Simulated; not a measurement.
Basis sets compared for Cu(C2H4)Cl (C2H4ClCu). The state is a singlet with charge 0. Geometry PBE-D4/def2-SVP. The program on 4 threads of Arm Neoverse V2 on a shared host; times are rough, and most runs start from earlier orbitals.

Cartesian coordinates in Å:
```
Cu 0.1400 0.7626 0.9515
C -0.1739 -0.9523 -0.0873
C 0.0188 0.1076 -0.9653
H 0.6547 -1.6305 0.1805
H -1.1882 -1.2941 0.1821
H -0.8370 0.6377 -1.4179
H 1.0059 0.3013 -1.4195
Cl 0.3797 2.0678 2.5758
```

Binding counts from free atoms (Cu doublet, C triplet, H doublet, Cl doublet) in the same basis, without a counterpoise term.

```tsv
level	functions	energy (Eh)	HOMO (eV)	LUMO (eV)	binding per atom (eV)	wall time
HF/STO-3G	41	-2152.0098	-5.25	3.54	–	0.25 s
HF/def2-TZVP	168	-2176.5660	-10.17	1.43	2.66	1.4 s
PBE-D4/def2-SVP	97	-2178.4084	-5.54	-2.76	3.88	1 s
PBE-D4/def2-TZVP	168	-2178.9099	-5.95	-3.01	3.80	1.6 s
r2SCAN-D4/def2-TZVP	168	-2179.3556	-6.19	-2.88	3.76	3.5 s
PBE0-D4/def2-SVP	97	-2178.4584	-6.90	-1.92	3.77	1.3 s
PBE0-D4/def2-TZVP	168	-2178.9465	-7.29	-2.13	3.71	2.4 s
```

(1) Estimate the rows for PBE-D4/def2-TZVPD, r2SCAN-D4/def2-TZVPD, PBE0-D4/def2-TZVPD.

Results:

(1) 
| level | functions | energy (Eh) | HOMO (eV) | LUMO (eV) | binding per atom (eV) | wall time |
| --- | --- | --- | --- | --- | --- | --- |
| PBE-D4/def2-TZVPD | 204 | -2178.9134 | -6.06 | -3.07 | 3.81 | 2.3 s |
| r2SCAN-D4/def2-TZVPD | 204 | -2179.3581 | -6.26 | -2.93 | 3.77 | 4.5 s |
| PBE0-D4/def2-TZVPD | 204 | -2178.9493 | -7.39 | -2.19 | 3.71 | 2.9 s |
